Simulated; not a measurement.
Reactions of ClF2ISn, SMILES `[F][Sn]([F])([Cl])[I]`.

Program: an electronic-structure code. Geometries: PBE0-D4/def2-TZVP. ΔE: electronic, gas phase. CBS: MP2 limit from def2 TZ/QZ plus the TZ coupled-cluster correction, frozen cores. This one scheme is used for every species, atoms too. Functionals use def2-TZVPP. No spin–orbit coupling; open shells (•) take unrestricted orbitals. Spin–orbit coupling would lower the free atoms: a little for F. Elements past krypton have def2 core potentials. Bonds to Br, Ga, I, Sb, Sn are less sure, by a few kJ/mol each and by 10 to 20 or more in all where they break to atoms, as the def2 sets lack core-valence functions. Scalar relativity is left out up to krypton. Each species was taken in one conformer, which may not be the lowest.

```csv
reaction,CCSD/CBS(def2) (kJ/mol),B97M-V (kJ/mol),revPBE-D4 (kJ/mol),ωB97X-V (kJ/mol)
`[F][Sn]([F])([Cl])[I]` + `[CH3][GaH][N]=C=O` → `[CH3][Sn]([F])([F])[I]` + `O=C=[N][GaH][Cl]`,-54,-51,-53,-55
`[F][Sn]([F])([Cl])[I]` + `FC(F)I` → `[F][Sn]([F])([I])[I]` + `FC(F)Cl`,-33,-23,-27,-31
`[F][Sn]([F])([Cl])[I]` + `CC(F)Br` → `[F][Sn]([F])([Cl])[Br]` + `CC(F)I`,11,8,11,12
`[F][Sn]([F])([Cl])[I]` + `[SiH3][SiH]1CO1` → `[F][Sn]([F])([SiH3])[Cl]` + `I[SiH]1CO1`,-33,-26,-30,-33
`[F][Sn]([F])([Cl])[I]` + `[CH3][SnH3]` → `[F][SnH]([F])[I]` + `Cl[CH2][SnH3]`,157,160,149,151
`[F][Sn]([F])([Cl])[I]` + `[Cl][SbH2]` → `[F][Sn]([F])([Cl])[Cl]` + `[SbH2][I]`,0,2,2,0
`[F][Sn]([F])([Cl])[I]` → F• + `[F][Sn]([Cl])[I]`•,458,448,425,456
`[F][Sn]([F])([Cl])[I]` + toluene → `[CH3][Sn]([F])([F])[Cl]` + `Ic1ccccc1`,105,107,100,104
```

(1) Give the CCSD(T)/CBS values in the same order. (An estimate is asked.)

Largest T1 diagnostic: 0.015, for `[F][Sn]([Cl])[I]`•.

Answers

(1) The program gave: -54, -32, 10, -32, 157, 0, 469, 100 kJ/mol.

Wall-clock times of runs on species here (4 to 15 atoms): revPBE-D4/def2-TZVPP single point (23 runs), 0.7 to 18 s each on 2 to 4 threads, plus one NVIDIA H100 GPU for 2 of the runs; PBE0-D4/def2-TZVP vibrational analysis (22 runs), 16 s to 4 min each on 2 to 4 threads, plus one NVIDIA H100 GPU for 3 of the runs. They ran on various AMD EPYC, Arm Neoverse and Intel Xeon processors (where recorded). Some hosts and some GPUs were shared with other jobs. The program was a development build.
